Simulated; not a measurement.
Species: the plutonium ion Pu83+. Configuration: [Ne] 3s1.

All-electron calculation, scalar-relativistic Kohn-Sham, PBEsol, spin-polarised, spherical densities, finite nucleus; open shells are filled with parallel spins first (spin-orbit coupling, left out, can overturn this in heavy ions); Fermi nuclear charge, rms radius 5.8948 fm. Program: a radial shooting solver on a logarithmic mesh with Libxc functionals.

Energy parts (Ry):
total: -38980.3915
kinetic: 49035.9292
electron-nucleus: -90012.9509
Hartree: 2373.0638
exchange-correlation: -376.4336

Orbitals (lengths in bohr, moments of r in powers of bohr; r(90%) holds 90 % of the orbital's charge):
[
 {"orbital": "1s up", "occ.": "1", "eigenvalue (Ry)": "-9608.184", "r(90%)": "0.0245", "<r^4>": "1.741e-07", "<r>": "0.01322"},
 {"orbital": "1s down", "occ.": "1", "eigenvalue (Ry)": "-9607.666", "r(90%)": "0.0245", "<r^4>": "1.741e-07", "<r>": "0.01322"},
 {"orbital": "2s up", "occ.": "1", "eigenvalue (Ry)": "-2290.644", "r(90%)": "0.0856", "<r^4>": "0.00002226", "<r>": "0.05484"},
 {"orbital": "2s down", "occ.": "1", "eigenvalue (Ry)": "-2290.121", "r(90%)": "0.0855", "<r^4>": "0.00002223", "<r>": "0.05482"},
 {"orbital": "2p up", "occ.": "3", "eigenvalue (Ry)": "-1997.482", "r(90%)": "0.0834", "<r^4>": "0.00002014", "<r>": "0.05113"},
 {"orbital": "2p down", "occ.": "3", "eigenvalue (Ry)": "-1996.989", "r(90%)": "0.0834", "<r^4>": "0.00002010", "<r>": "0.05112"},
 {"orbital": "3s up", "occ.": "1", "eigenvalue (Ry)": "-941.7876", "r(90%)": "0.194", "<r^4>": "0.0005961", "<r>": "0.1327"},
 {"orbital": "3s down", "occ.": "0", "eigenvalue (Ry)": "-939.1436", "r(90%)": "0.193", "<r^4>": "0.0005954", "<r>": "0.1327"},
 {"orbital": "3p up", "occ.": "0", "eigenvalue (Ry)": "-857.0873", "r(90%)": "0.199", "<r^4>": "0.0006548", "<r>": "0.1340"},
 {"orbital": "3p down", "occ.": "0", "eigenvalue (Ry)": "-854.4877", "r(90%)": "0.199", "<r^4>": "0.0006540", "<r>": "0.1339"},
 {"orbital": "4s up", "occ.": "0", "eigenvalue (Ry)": "-505.5924", "r(90%)": "0.348", "<r^4>": "0.006468", "<r>": "0.2465"}
]

The highest occupied level is 3s up at -12813.7 eV. The spin density at the nucleus is 146381 e/bohr^3 (1s 412, 2s -49, 3s 146018). Spin moment in Bohr magnetons: 1. For comparison, the ionisation energy in NIST's Atomic Spectra Database is 12840 eV (theoretical). In exact Kohn-Sham theory the highest level is minus the ionisation energy; the functional's error, spin-orbit coupling or QED terms that a run lacks, the filling of open shells and the uncertainty of a tabulated value can all part the two.

Timing: the run behind this took 0.09 s of wall time on one thread (processor not recorded).
